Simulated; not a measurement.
Polarisabilities and homonuclear dispersion coefficients (atomic units). Level of theory: scalar-relativistic Kohn-Sham, exchange-only LDA, spin-polarised, spherical densities, finite nucleus; open shells are filled with parallel spins first (spin-orbit coupling, left out, can overturn this in heavy ions); Fermi nuclear charge, rms radius of each element as measured or else 0.836 A^(1/3) + 0.57 fm (a radial shooting solver on a logarithmic mesh with Libxc functionals). Response by self-consistent Sternheimer equations with the Hartree and adiabatic exchange-only LDA kernel, the relativistic mass of each level held fixed and spin-orbit coupling left out. For heavy and open-shell atoms this level of theory can miss by tens of per cent. "Uncoupled" leaves out the induced potential. Quadrupole and octupole values are given only where no p, d or f shell is open.

| species | configuration | alpha1 (bohr^3) | alpha1, uncoupled | alpha2 (bohr^5) | alpha3 (bohr^7) | C6 | C8 | recommended alpha1 |
|---|---|---|---|---|---|---|---|---|
| Rf2+ | [Rn] 5f14 7s2 | 28.02 | 49.33 | 383.5 | 2193 | 243.4 | 10430 | - |
| Kr2+ | [Ar] 3d10 4s2 4p4 | 7.601 | 12.03 | - | - | 37.91 | - | - |
| F2+ | [He] 2s2 2p3 | 1.279 | 1.613 | - | - | 1.639 | - | - |
| Cr | [Ar] 3d5 4s1 | 71.47 | 117.5 | - | - | 599.9 | - | 83 +/- 12 |
| Rb2+ | [Ar] 3d10 4s2 4p5 | 6.799 | 10.78 | - | - | 34.16 | - | - |
| Rf | [Rn] 5f14 6d2 7s2 | 127.5 | 260.5 | - | - | 1460 | - | 112 +/- 10 |
| Fe | [Ar] 3d6 4s2 | 64.00 | 116.5 | - | - | 571.1 | - | 62 +/- 4 |

Recommended values: Schwerdtfeger and Nagle, table of static dipole polarisabilities (2023 update), measured or computed.

Cost: 7 timed runs behind this needed 0.51 to 10 s of wall time each (median 1.8 s), on one thread (processor not recorded).
